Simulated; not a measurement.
Task: Name a neutral molecule of C, In and H with HOMO–LUMO gap (PBE0/def2-TZVPP) between 4.95 and 5.25 eV and HOMO energy (PBE0/def2-TZVPP) between -6.95 and -6.65 eV (PBE0-D4/def2-TZVP geometry).

Result: `C[CH](C)[InH2]` (5.19 eV, -6.76 eV). Other molecules can fit too; these were computed, each in one conformer that needn't be the lowest.

Wall-clock times of runs on this molecule (13 atoms): PBE0-D4/def2-TZVPP single point, 7 s; PBE0-D4/def2-TZVP vibrational analysis, 10 min. They ran on 2 threads (processor not recorded). The program was a development build.
